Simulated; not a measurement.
Reaction (formal hydrolysis of the Sn–B bond): `C[BH][SnH2][AlH2]` + H₂O → `[OH][SnH2][AlH2]` + `BC`

Calculated with an electronic-structure code (gas phase, PBE0-D4/def2-TZVP geometries, no zero-point term in ΔE). CCSD(T)/CBS adds triple-zeta CCSD(T) − MP2 to the extrapolated MP2 energy (def2 sets, frozen cores). This one scheme is used for every species. DFT in def2-TZVPP. HSE06 is defined as in plane-wave codes. Elements past krypton have def2 core potentials. For Sn outer-core shells are correlated without core-valence functions, which leaves a few kJ/mol of doubt a bond. One conformer a species, not always the lowest.

`C[BH][SnH2][AlH2]`:

Z-matrix (Å, degrees):
```
C
B 1 1.551
H 1 1.090 2 116.8
H 1 1.103 2 105.6 3 -119.4
H 1 1.095 2 111.9 3 127.5
Sn 2 2.246 1 123.6 3 14.7
H 2 1.199 1 118.8 3 -170.5
Al 6 2.659 2 111.5 1 88.9
H 6 1.714 2 111.4 1 -148.9
H 6 1.718 2 110.3 1 -31.1
H 8 1.590 6 120.2 2 -79.1
H 8 1.589 6 121.3 2 98.9
```

H₂O:

Cartesian coordinates in Å:
```
O -0.032 0.127 -0.366
H -0.592 0.351 0.380
H 0.624 -0.478 -0.014
```

`[OH][SnH2][AlH2]`:

Z-matrix (Å, degrees):
```
Sn
Al 1 2.673
O 1 1.985 2 109.0
H 1 1.709 2 116.4 3 113.3
H 1 1.721 2 114.7 3 -119.4
H 2 1.587 1 118.9 3 24.7
H 2 1.587 1 121.1 3 -155.7
H 3 0.960 1 112.7 2 -55.7
```

`BC`:

Z-matrix (Å, degrees):
```
C
B 1 1.548
H 1 1.091 2 115.2
H 1 1.105 2 103.3 3 -114.8
H 1 1.091 2 115.2 3 130.4
H 2 1.199 1 120.9 3 -157.0
H 2 1.199 1 120.9 3 26.7
```

Question: Is it downhill or uphill in electronic energy at CCSD(T)/CBS, and by how much? (Estimate.)

Answer: the program gave: Downhill: ΔE = -6.8 kJ/mol.

Question: What do these levels give: PBE-D4, HSE06-D4, CAM-B3LYP-D4, B2PLYP, r2SCAN0, BHLYP, CAM-B3LYP, HF/def2-SVP, MP2/def2-SVP, CCSD(T)/def2-SVP, HF/def2-QZVPP, MP2/CBS(def2)? (An estimate is asked.)

Answer: the program gave: PBE-D4 -2.4, HSE06-D4 -0.4, CAM-B3LYP-D4 -20.6, B2PLYP -19.1, r2SCAN0 -7.7, BHLYP -23.7, CAM-B3LYP -24.5, HF/def2-SVP -21.0, MP2/def2-SVP -12.6, CCSD(T)/def2-SVP -7.7, HF/def2-QZVPP -34.8, MP2/CBS(def2) -6.3 kJ/mol.

Largest T1 diagnostic among the species: 0.014.

The D4 term adds +6.0 kJ/mol with B3LYP and +3.6 kJ/mol with PBE0; it sums over pairs of atoms, weighted by their polarisabilities, and B3LYP, whose exchange is more repulsive, gets the larger term. From r2SCAN to r2SCAN0 (25 % exact exchange), in def2-TZVPP and without D4, ΔE moves by +4.2 kJ/mol.

B3LYP here is the variant with VWN-RPA as its local correlation; programs differ in this.

Wall times of runs on species here (3 to 12 atoms): CCSD(T)/def2-SVP single point (4 runs), 0.15 to 7.5 s each on 2 to 4 threads; PBE0-D4/def2-TZVPP single point (4 runs), 0.2 to 3.6 s each on 2 to 4 threads; B3LYP-D4/def2-TZVPP single point (4 runs), 0.25 to 6 s each on 2 to 4 threads; CCSD(T)/def2-QZVPP single point (2 runs), 1.4 to 6.5 s each on 2 threads, plus one NVIDIA H100 GPU for one of the runs; PBE0-D4/def2-TZVP relaxation (4 runs), 0.8 to 60 s each on 2 to 4 threads; PBE0-D4/def2-TZVP vibrational analysis (4 runs), 0.8 s to 3 min each on 2 to 4 threads. The processor was Arm Neoverse V1 (where recorded). Some hosts and some GPUs were shared with other jobs. The program was a development build.
